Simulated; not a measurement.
All-electron atom: neutral tennessine in [Rn] 5f14 6d10 7s2 7p5 (a chosen configuration; the ground configuration is not known). All-electron calculation, scalar-relativistic Kohn-Sham, LDA (Slater exchange, Perdew-Wang correlation), spin-unpolarised, spherical densities, point nucleus. Program: a radial shooting solver on a logarithmic mesh with Libxc functionals.

Local quantities along the radius. ELF = 1/(1 + alpha^2) is the electron localisation function; alpha = (tau - tau_W)/tau_unif compares the Pauli kinetic energy density with that of the uniform gas; -r V(r) is the screened charge that the Kohn-Sham potential presents (atomic units). tau is taken from the large components.

r (bohr)	ELF	alpha	-r V(r)
0.0008086	1.000	0.01312	116.2
0.0009489	1.000	0.01545	116.0
0.001114	1.000	0.01838	115.9
0.001307	1.000	0.02215	115.7
0.001533	0.999	0.02708	115.5
0.001785	0.999	0.03328	115.2
0.002095	0.998	0.04212	114.9
0.002458	0.997	0.05447	114.5
0.002885	0.995	0.07218	114.1
0.003386	0.990	0.09830	113.7
0.003973	0.981	0.1379	113.1
0.004625	0.963	0.1955	112.5
0.005428	0.922	0.2900	111.8
0.00637	0.839	0.4387	111.0
0.007475	0.695	0.6630	110.1
0.008772	0.518	0.9639	109.1
0.01029	0.382	1.272	107.9
0.01198	0.330	1.426	106.6
0.01406	0.360	1.334	105.2
0.0165	0.469	1.065	103.5
0.01937	0.611	0.7982	101.6
0.02273	0.718	0.6264	99.48
0.02646	0.760	0.5619	97.26
0.03105	0.735	0.6001	94.68
0.03644	0.625	0.7741	91.84
0.04276	0.455	1.095	88.72
0.05018	0.350	1.362	85.33
0.05888	0.396	1.234	81.65
0.06855	0.546	0.9122	77.89
0.08044	0.673	0.6976	73.67
0.0944	0.678	0.6892	69.21
0.1108	0.541	0.9203	64.56
0.13	0.368	1.310	59.74
0.1526	0.383	1.269	54.79
0.1776	0.561	0.8853	50.03
0.2084	0.689	0.6718	45.04
0.2446	0.656	0.7247	40.19
0.287	0.449	1.108	35.53
0.3368	0.298	1.534	31.05
0.3921	0.429	1.153	26.95
0.4601	0.622	0.7792	22.85
0.54	0.631	0.7652	19.04
0.6337	0.527	0.9475	15.64
0.7436	0.440	1.128	12.69
0.8727	0.463	1.076	10.17
1.016	0.536	0.9307	8.134
1.192	0.559	0.8881	6.343
1.399	0.517	0.9658	4.885
1.642	0.465	1.073	3.724
1.927	0.451	1.104	2.823
2.261	0.485	1.031	2.140
2.632	0.538	0.9274	1.656
3.089	0.571	0.8670	1.282
3.625	0.543	0.9167	1.007
4.254	0.434	1.143	0.7978
4.992	0.258	1.698	0.6250
5.858	0.099	3.010	0.4728
6.819	0.026	6.135	0.3434
8.003	0.004	15.65	0.2266
9.391	0.000	49.24	0.1351

On this mesh the ELF has minima near r = 0.012, 0.050, 0.13, 0.34, 0.74, 1.9 bohr, which separate the shells, and maxima near 0.026 (0.76), 0.094 (0.68), 0.21 (0.69), 0.54 (0.63), 1.2 (0.56), 3.1 (0.57).

The calculation behind this took 0.28 s on one thread of Arm Neoverse N1. The host was shared, so the time is rough.
